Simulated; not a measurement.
The gradient vanishes at this geometry of [GaH2F2]− (point group C2v).

```xyz
5

Ga    -0.0834    -0.0834     0.0079
F      1.7718    -0.0221    -0.0827
F     -0.0221     1.7718    -0.0827
H     -1.7295     0.0632     0.0788
H      0.0632    -1.7295     0.0788
```
Charge -1, spin multiplicity 1.

Problem. A frequency calculation with PBE0/def2-TZVPD, restricted follows. What does it show?

Solution. First-order saddle, 559i cm⁻¹. Vibrational wavenumbers (cm⁻¹): 559i, 291, 435, 534, 599, 695, 936, 1504, 1696. The lowest imaginary mode moves mainly H4, H5. Stepping along it and relaxing lowers the energy by 170.8 kJ/mol: the bonds are kept, in a shape that is tetrahedral (that point against this one: Ga–H 1.60 against 1.65 Å; sorted bond angles differing by up to 65°), and the point group is then C2v (minimum).
